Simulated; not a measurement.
Species: Md+. Configuration: [Rn] 5f13 7s1 (the NIST ground configuration).

Method: scalar-relativistic Kohn-Sham, PBE, spin-polarised, spherical densities, finite nucleus; open shells are filled with parallel spins first (spin-orbit coupling, left out, can overturn this in heavy ions); Fermi nuclear charge, rms radius 5.89 fm (estimated from 0.836 A^(1/3) + 0.57 fm); computed with a radial shooting solver on a logarithmic mesh with Libxc functionals.

Energy parts (eV):
total: -968947.79
kinetic: 1190488.64
electron-nucleus: -2499540.72
Hartree: 355363.45
exchange-correlation: -15259.17

Orbitals (lengths in bohr, moments of r in powers of bohr):
orbital,occ.,eigenvalue (eV),<r^2>,<1/r>,<r^4>
1s up,1,-146216.5,0.0001988,146.7,1.171e-07
1s down,1,-146216.5,0.0001988,146.7,1.171e-07
2s up,1,-28376.28,0.002931,34.66,0.00001525
2s down,1,-28376.27,0.002931,34.66,0.00001525
2p up,3,-22703.87,0.002774,27.27,0.00001547
2p down,3,-22703.86,0.002774,27.27,0.00001547
3s up,1,-7374.971,0.01883,12.64,0.0005362
3s down,1,-7374.824,0.01883,12.64,0.0005362
3p up,3,-5832.977,0.02105,10.60,0.0006937
3p down,3,-5832.820,0.02105,10.60,0.0006937
3d up,5,-4683.071,0.01770,9.712,0.0005440
3d down,5,-4682.946,0.01770,9.713,0.0005439
4s up,1,-1979.800,0.08519,5.542,0.01034
4s down,1,-1979.704,0.08519,5.542,0.01034
4p up,3,-1478.085,0.1023,4.740,0.01517
4p down,3,-1478.004,0.1023,4.740,0.01517
4d up,5,-1039.855,0.1105,4.273,0.01859
4d down,5,-1039.764,0.1105,4.273,0.01859
4f up,7,-599.5407,0.1040,3.933,0.01866
4f down,7,-599.3981,0.1040,3.933,0.01865
5s up,1,-460.6690,0.3458,2.571,0.1667
5s down,1,-460.2432,0.3456,2.572,0.1665
5p up,3,-299.3801,0.4485,2.176,0.2857
5p down,3,-298.8417,0.4482,2.177,0.2854
5d up,5,-148.7359,0.6043,1.829,0.5490
5d down,5,-148.1164,0.6040,1.829,0.5487
6s up,1,-68.8960,1.690,1.082,4.147
6s down,1,-68.3349,1.692,1.081,4.151
6p up,3,-32.4427,2.837,0.8160,12.44
6p down,3,-31.9304,2.825,0.8167,12.30
5f up,7,-12.6167,1.466,1.246,5.192
5f down,6,-11.9857,1.464,1.246,5.119
7s up,1,-10.0055,13.29,0.3616,267.6
7s down,0,-9.1179,12.99,0.3656,254.9

The highest occupied level is 7s up at -10.006 eV. The electron density at the nucleus is 1.496e+07 e/bohr^3 (large components only). The density falls to 0.001 e/bohr^3 at r = 4.31 bohr. The spin density at the nucleus is 351.1 e/bohr^3 (1s 1.1, 2s -0.5, 3s -5.5, 4s 5.3, 5s -17.2, 6s 10.8, 7s 357.1).

Cost: the run behind this took 0.38 s of wall time on one thread (processor not recorded).
